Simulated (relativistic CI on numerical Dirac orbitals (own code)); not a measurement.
Bk XLIX: q coefficients and field-shift factors

These numbers are calculated, not measured: Dirac-Coulomb-Breit CI, orbitals from a KLI potential per configuration, derivatives by finite differences, unscaled Slater integrals, QED left out (own radial code, finite nucleus).

Configuration list (outside the closed core [Ar] 3d10 4p6 4d10): 4s²4f³, 4s²4f²5s, 4s²4f²5p, 4s²4f5s², 4s4f⁴, 4s²4f5s5p, 4s²4f²5d, 4s²4f5p². Levels of other configurations are missing.

With x = (α/α₀)² − 1 an excitation energy changes as ω = ω₀ + qx; K = 2q/ω₀ is the relative enhancement. Terms are leading LS components, so labels can repeat. The field-shift factor is F = δν/δ⟨r²⟩ for the transition from the lowest level.

Lowest level 4s²4f³ ⁴I°9/2.

```tsv
Level	ω₀ (cm⁻¹)	q (cm⁻¹)	K	F (GHz/fm²)
4s²4f³ ²D°3/2	69592	2881	0.0828	2.15
4s²4f³ ⁴G°5/2	111767	9136	0.163	4.11
4s²4f³ ⁴I°11/2	142116	147800	2.08	20.2
4s²4f³ ²G°9/2	178756	143500	1.61	20.7
4s²4f³ ²K°13/2	198783	155900	1.57	22.8
4s²4f³ ⁴F°5/2	205020	149100	1.45	22
4s²4f³ ⁴S°3/2	206843	150200	1.45	22.1
4s²4f³ ²G°7/2	207676	148000	1.43	22
4s²4f³ ²K°15/2	231133	152600	1.32	23.5
4s²4f³ ⁴G°7/2	238234	155900	1.31	23.7
4s²4f³ ⁴D°1/2	260074	149200	1.15	23.6
4s²4f³ ²I°11/2	260950	149800	1.15	23.8
4s²4f³ ⁴D°5/2	261335	145300	1.11	23.2
```

At this charge energies of transitions that change n are usually good to better than 1 %, and those within a shell (Δn = 0) to a few per cent.
